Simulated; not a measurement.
## Nudged elastic band run: ClH5Sn

The input (input.yaml):

```yaml
crystal:
  periodic: [false, false, false]
  atoms:
    - { symbol: Sn, position_ang: [-0.772271, 0.836098, -0.193349] }
    - { symbol: H, position_ang: [0.154935, -0.630743, -0.146773] }
    - { symbol: H, position_ang: [-0.777604, 1.405618, -1.814655] }
    - { symbol: H, position_ang: [-2.367265, 0.469574, 0.331097] }
    - { symbol: H, position_ang: [-0.029813, 1.977109, 0.854055] }
    - { symbol: H, position_ang: [1.401252, -1.629125, 0.306627] }
    - { symbol: Cl, position_ang: [2.390765, -2.428729, 0.662999] }
basis:
  gaussian: { orbitals: def2-mTZVP }
hamiltonian:
  xc: pbe
  dispersion: d4
neb:
  order_check: false
  images: 7
  f_tol: 0.05
  max_iterations: 60
  final_atoms:
    - { symbol: Sn, position_ang: [-0.17858517, 1.02446364, 0.30991193] }
    - { symbol: H, position_ang: [-0.23747519, -2.37799266, -1.19120316] }
    - { symbol: H, position_ang: [0.04674269, 1.05422371, -1.3925823] }
    - { symbol: H, position_ang: [-1.53772077, 0.09203468, 0.79290918] }
    - { symbol: H, position_ang: [-0.15922732, 2.59224613, 1.01424683] }
    - { symbol: H, position_ang: [0.34649867, -2.28886678, -0.72596807] }
    - { symbol: Cl, position_ang: [1.71976609, -0.09630672, 1.19268659] }
  initial_path:
    images:
      - { positions_ang: [[-0.772271, 0.836098, -0.193349], [0.154935, -0.630743, -0.146773], [-0.777604, 1.405618, -1.814655], [-2.367265, 0.469574, 0.331097], [-0.029813, 1.977109, 0.854055], [1.401252, -1.629125, 0.306627], [2.390765, -2.428729, 0.662999]] }
      - { positions_ang: [[-0.66123057, 0.80112194, -0.12836992], [0.05426517, -0.81986445, -0.30329666], [-0.61130915, 1.31230558, -1.75578076], [-2.21911189, 0.36608517, 0.41641982], [0.00291081, 2.00652273, 0.88886468], [1.19222019, -1.60411865, 0.1668447], [2.24225444, -2.06225033, 0.71531913]] }
      - { positions_ang: [[-0.55019014, 0.76614588, -0.06339084], [-0.04640467, -1.0089859, -0.45982031], [-0.4450143, 1.21899315, -1.69690652], [-2.07095877, 0.26259634, 0.50174265], [0.03563462, 2.03593646, 0.92367436], [0.98318838, -1.57911229, 0.0270624], [2.09374388, -1.69577165, 0.76763927]] }
      - { positions_ang: [[-0.43914971, 0.73116982, 0.00158824], [-0.1470745, -1.19810735, -0.61634397], [-0.27871945, 1.12568073, -1.63803229], [-1.92280566, 0.15910751, 0.58706547], [0.06835843, 2.0653502, 0.95848404], [0.77415657, -1.55410594, -0.1127199], [1.94523333, -1.32929298, 0.8199594]] }
      - { positions_ang: [[-0.32810929, 0.69619376, 0.06656731], [-0.24774433, -1.38722879, -0.77286762], [-0.1124246, 1.03236831, -1.57915805], [-1.77465255, 0.05561868, 0.6723883], [0.10108224, 2.09476393, 0.99329372], [0.56512475, -1.52909958, -0.25250219], [1.79672277, -0.9628143, 0.87227954]] }
      - { positions_ang: [[-0.29072826, 0.77826123, 0.12740347], [-0.24517704, -1.63491976, -0.87745151], [-0.07263278, 1.03783216, -1.53251411], [-1.7154196, 0.06472268, 0.70251852], [0.03600485, 2.21913448, 0.998532], [0.51046823, -1.71904138, -0.37086866], [1.7774836, -0.74618741, 0.9523813]] }
      - { positions_ang: [[-0.25334723, 0.8603287, 0.18823962], [-0.24260976, -1.88261073, -0.98203539], [-0.03284095, 1.04329601, -1.48587017], [-1.65618666, 0.07382668, 0.73264874], [-0.02907254, 2.34350503, 1.00377027], [0.45581171, -1.90898318, -0.48923513], [1.75824443, -0.52956051, 1.03248306]] }
      - { positions_ang: [[-0.2159662, 0.94239617, 0.24907577], [-0.24004247, -2.13030169, -1.08661928], [0.00695087, 1.04875986, -1.43922624], [-1.59695371, 0.08293068, 0.76277896], [-0.09414993, 2.46787558, 1.00900855], [0.40115519, -2.09892498, -0.6076016], [1.73900526, -0.31293361, 1.11258483]] }
      - { positions_ang: [[-0.17858517, 1.02446364, 0.30991193], [-0.23747519, -2.37799266, -1.19120316], [0.04674269, 1.05422371, -1.3925823], [-1.53772077, 0.09203468, 0.79290918], [-0.15922732, 2.59224613, 1.01424683], [0.34649867, -2.28886678, -0.72596807], [1.71976609, -0.09630672, 1.19268659]] }
```

Run as:

```bash
$ dft run input.yaml --threads 2 --pin off --max-ram 3072MiB --backend cpu --events-out ev --progress --plain --runs-dir out
```

Output, in part (warnings, iteration lines, the closing report on the highest movable image, with atoms numbered from 0):

```
NEB end point (image 0): max|allowed force component| = 2.720e-2 eV/Å (the criterion of neb.relax_end_points is 1.000e-2)
NEB end point (image 8): max|allowed force component| = 1.229e-2 eV/Å (the criterion of neb.relax_end_points is 1.000e-2)
NEB iter   1: max|band force component| = 2.275e0 eV/Å  barrier→ = 1.3883 eV  barrier← = 2.1532 eV  Δτ_max = 0.2000 Å  (211 SCF iters)
NEB iter   2: max|band force component| = 1.542e0 eV/Å  barrier→ = 1.0104 eV  barrier← = 1.7753 eV  Δτ_max = 0.2000 Å  (210 SCF iters)
NEB iter   3: max|band force component| = 8.630e-1 eV/Å  barrier→ = 1.1526 eV  barrier← = 1.9175 eV  Δτ_max = 0.2000 Å  (181 SCF iters)
NEB iter   4: max|band force component| = 4.667e-1 eV/Å  barrier→ = 1.1397 eV  barrier← = 1.9046 eV  CI = image 4  Δτ_max = 0.1057 Å  (181 SCF iters)
NEB iter   5: max|band force component| = 2.065e-1 eV/Å  barrier→ = 1.1025 eV  barrier← = 1.8674 eV  CI = image 4  Δτ_max = 0.1969 Å  (177 SCF iters)
NEB iter   6: max|band force component| = 2.642e-1 eV/Å  barrier→ = 1.0996 eV  barrier← = 1.8645 eV  CI = image 4  Δτ_max = 0.1004 Å  (170 SCF iters)
NEB iter   7: max|band force component| = 2.793e0 eV/Å  barrier→ = 1.0991 eV  barrier← = 1.8640 eV  CI = image 4  Δτ_max = 0.0464 Å  (159 SCF iters)
NEB iter   8: max|band force component| = 9.864e-1 eV/Å  barrier→ = 1.0990 eV  barrier← = 1.8639 eV  CI = image 4  Δτ_max = 0.0366 Å  (150 SCF iters)
NEB iter   9: max|band force component| = 2.635e-1 eV/Å  barrier→ = 1.0989 eV  barrier← = 1.8638 eV  CI = image 4  Δτ_max = 0.0194 Å  (150 SCF iters)
NEB iter  10: max|band force component| = 2.907e-2 eV/Å  barrier→ = 1.0989 eV  barrier← = 1.8638 eV  CI = image 4  Δτ_max = 0.0000 Å  (312 SCF iters)
Total energy: -18428.13926221 eV, -677.2216268447 hartree
Atom 0 at    -0.415426     0.600626    -0.037879 Å, force    -0.001744     0.004007    -0.003122 eV/Å
Atom 1 at    -0.151705    -1.283854    -0.633391 Å, force     0.002822    -0.001541     0.005992 eV/Å
Atom 2 at    -0.329251     1.123587    -1.675393 Å, force     0.002292    -0.002242     0.005381 eV/Å
Atom 3 at    -1.984866     0.173285     0.529524 Å, force     0.000796     0.001581    -0.002500 eV/Å
Atom 4 at     0.346740     1.712148     1.026189 Å, force    -0.003273    -0.003471    -0.000444 eV/Å
Atom 5 at     0.657635    -1.376769    -0.113647 Å, force    -0.007561     0.001289    -0.004041 eV/Å
Atom 6 at     1.876872    -0.949220     0.904599 Å, force     0.006667     0.000377    -0.001266 eV/Å
Dipole moment:    -0.625480     0.378529    -0.276990 e Å
```

The forces met the threshold. A vibrational analysis at the climbing image gives 2 clearly imaginary modes (960i, 130i cm⁻¹): a point of higher order, so a lower path passes nearby. The orbitals stay closed-shell, which can raise the energy where a bond breaks towards radicals; this wasn't checked here.

Final band (atoms are numbered from 1 in the order of the input):

```json
{"image": "0", "path coordinate (Å)": "0.00", "energy (kcal/mol)": "0.0", "Sn1–H2 (Å)": "1.74", "H6–Cl7 (Å)": "1.32", "Sn1–Cl7 (Å)": "4.63"}
{"image": "1", "path coordinate (Å)": "0.69", "energy (kcal/mol)": "0.1", "Sn1–H2 (Å)": "1.74", "H6–Cl7 (Å)": "1.32", "Sn1–Cl7 (Å)": "4.39"}
{"image": "2", "path coordinate (Å)": "1.38", "energy (kcal/mol)": "0.8", "Sn1–H2 (Å)": "1.74", "H6–Cl7 (Å)": "1.32", "Sn1–Cl7 (Å)": "3.95"}
{"image": "3", "path coordinate (Å)": "2.07", "energy (kcal/mol)": "8.7", "Sn1–H2 (Å)": "1.78", "H6–Cl7 (Å)": "1.36", "Sn1–Cl7 (Å)": "3.38"}
{"image": "4", "path coordinate (Å)": "2.76", "energy (kcal/mol)": "25.3", "Sn1–H2 (Å)": "1.99", "H6–Cl7 (Å)": "1.65", "Sn1–Cl7 (Å)": "2.92"}
{"image": "5", "path coordinate (Å)": "3.38", "energy (kcal/mol)": "5.8", "Sn1–H2 (Å)": "2.31", "H6–Cl7 (Å)": "2.01", "Sn1–Cl7 (Å)": "2.57"}
{"image": "6", "path coordinate (Å)": "3.99", "energy (kcal/mol)": "-11.3", "Sn1–H2 (Å)": "2.73", "H6–Cl7 (Å)": "2.35", "Sn1–Cl7 (Å)": "2.41"}
{"image": "7", "path coordinate (Å)": "4.60", "energy (kcal/mol)": "-16.8", "Sn1–H2 (Å)": "3.21", "H6–Cl7 (Å)": "2.74", "Sn1–Cl7 (Å)": "2.38"}
{"image": "8", "path coordinate (Å)": "5.21", "energy (kcal/mol)": "-17.6", "Sn1–H2 (Å)": "3.72", "H6–Cl7 (Å)": "3.22", "Sn1–Cl7 (Å)": "2.37"}
```

Run time: 48 s on 2 threads of Intel(R) Xeon(R) Platinum 8488C (Sapphire Rapids), with other jobs on the host, peak memory 0.16 GiB.
